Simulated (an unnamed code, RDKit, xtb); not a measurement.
Molecule: tetrafluorogermane, GeF4, net charge 0, singlet state. SMILES: [Ge]([F])([F])([F])[F]

Atoms: F1, Ge2, F3, F4, F5. Bonds: F1-Ge2, Ge2-F3, Ge2-F4, Ge2-F5.

Optimised bond lengths (Å) and angles (degrees) at several levels: GFN-FF with xtb; UFF with RDKit; GFN1-xTB with xtb; GFN2-xTB with xtb; B3LYP-D3(BJ)/def2-TZVP with the unnamed code.

```tsv
coordinate	GFN-FF	UFF	GFN1-xTB	GFN2-xTB	B3LYP-D3(BJ)/def2-TZVP
F1-Ge2	1.713	1.756	1.666	1.673	1.702
Ge2-F3	1.713	1.756	1.666	1.673	1.702
F1-Ge2-F3	109.5	109.5	109.5	109.4	109.5
```
